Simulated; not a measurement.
Ideal-gas functions of C3H3FOSe, SMILES `FC1OCC1=[Se]` at 600 K and 1 bar, from a frequency run at PBE0-D4/def2-TZVP.

Molar mass 153.01 g/mol, point group C1 (symmetry number 1), electronic degeneracy 1, moments of inertia 98.697, 369.414, 447.848 u Å². Harmonic wavenumbers (cm⁻¹, unscaled): 87, 172, 285, 401, 526, 560, 827, 974, 1012, 1058, 1067, 1134, 1138, 1261, 1273, 1363, 1388, 1475, 3048, 3079, 3099.

Use S(trans) = R[1.5 ln M + 2.5 ln T − 1.1517]; rotational temperatures θ = 24.2544 K / I; S(rot) = R[ln(√π/σ · √(T³/θAθBθC)) + 1.5]; for each mode x = 1.438777 ν̃/T, S = R[x/(eˣ − 1) − ln(1 − e⁻ˣ)] and H = RT x/(eˣ − 1); 1 cm⁻¹ = 0.0119627 kJ/mol; R = 8.31446 J/(mol·K).

Task: By hand: the entropy, in J/(mol·K).

Result: Translation 186.1. Rotation: θ = 0.2457, 0.0657, 0.0542 K, giving 126.3. Vibration, mode by mode: 21.36, 15.74, 11.64, 8.95, 6.91, 6.46, 3.86, 2.93, 2.72, 2.50, 2.45, 2.16, 2.15, 1.70, 1.66, 1.40, 1.33, 1.13, 0.05, 0.04, 0.04, in all 97.2. Electronic 0.0. Sum 409.6 J/(mol·K).

Task: By hand: H − E and G − E in kJ/mol, counted from the electronic energy.

Result: Zero-point energy ½ × 25227 × 0.0119627 = 150.9; thermal vibration 31.3; translation, rotation and pV give 4 RT = 20.0. H − E = 202.2 kJ/mol, and G − E = 202.2 − 600 × 409.6/1000 = -43.6 kJ/mol.

Vibration gives 24 % of the entropy, 21.4 J/(mol·K) of it from the mode under 150 cm⁻¹: soft modes count most, and the harmonic formula is weakest for them. The sum counts one conformer and one mirror image; others add a mixing term.

Wall times of runs on this molecule (9 atoms): PBE0-D4/def2-TZVP relaxation, 25 s; PBE0-D4/def2-TZVP vibrational analysis, 3 min. They ran on 4 threads of Arm Neoverse V2 (where recorded). Some hosts were shared, so the times are rough. The program was a development build.
